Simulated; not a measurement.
C₅H₁₁N₂, doublet, at a GFN2-xTB geometry; PBE/cc-pVDZ.

The program was given this input:
Input:
```yaml
crystal:
  periodic: [false, false, false]
  atoms:
    - {symbol: C, position_ang: [2.52053885, 0.33792324, -0.06367454]}
    - {symbol: C, position_ang: [1.01094804, 0.51675136, 0.02962590]}
    - {symbol: N, position_ang: [0.48818427, 1.60319175, -0.26758630]}
    - {symbol: N, position_ang: [0.36924892, -0.60447615, 0.51935189]}
    - {symbol: C, position_ang: [-1.05881923, -0.78343700, 0.31234033]}
    - {symbol: C, position_ang: [-1.78238925, 0.48986400, 0.71984461]}
    - {symbol: C, position_ang: [-1.36770784, -1.15069773, -1.14274027]}
    - {symbol: H, position_ang: [2.90102736, 0.01279331, 0.90239090]}
    - {symbol: H, position_ang: [2.75101405, -0.41236668, -0.81853121]}
    - {symbol: H, position_ang: [2.98506536, 1.27939751, -0.34022362]}
    - {symbol: H, position_ang: [0.91042796, -1.45648415, 0.47809992]}
    - {symbol: H, position_ang: [-1.36118781, -1.61303565, 0.96580416]}
    - {symbol: H, position_ang: [-1.25301579, 1.32446333, 0.22332963]}
    - {symbol: H, position_ang: [-1.72317346, 0.64776736, 1.79318627]}
    - {symbol: H, position_ang: [-2.82046876, 0.47592435, 0.40332855]}
    - {symbol: H, position_ang: [-2.43021824, -1.33876376, -1.26971066]}
    - {symbol: H, position_ang: [-1.07627696, -0.32876980, -1.79302978]}
    - {symbol: H, position_ang: [-0.82064958, -2.04435836, -1.43937929]}
basis:
  gaussian:
    orbitals: cc-pVDZ
    fitting: {mean_field: def2-universal-JKFIT}
hamiltonian:
  xc: pbe
magnetization: {spin_polarized: true, initial_magnetization: 1}
```

What the program printed (banner, timings and long lists left out):

```
Functional definition: PBE
727 factors; integrals over basis functions are off by at most 2.3e-1 eV
mean field evaluation 1: about -8316.3828 eV, gradient 5.6e1 eV
mean field evaluation 2: about -8300.7758 eV, gradient 7.7e1 eV
mean field evaluation 4: about -8331.9749 eV, gradient 6.1e0 eV
mean field evaluation 8: about -8332.1487 eV, gradient 2.2e-1 eV
mean field evaluation 16: about -8332.1489 eV, gradient 1.8e-4 eV
mean field -8332.14891847 eV, -306.2008250202 hartree, gradient 5.5e-5 eV, S^2 0.754622; 0 other end points of the search recorded, 0 dependent functions left out
reference -8332.14895541 eV, -306.2008263780 hartree; 28, 27 occupied and 125, 126 virtual orbitals, 727 factors
Total energy: -8332.14895541 eV, -306.2008263780 hartree
```
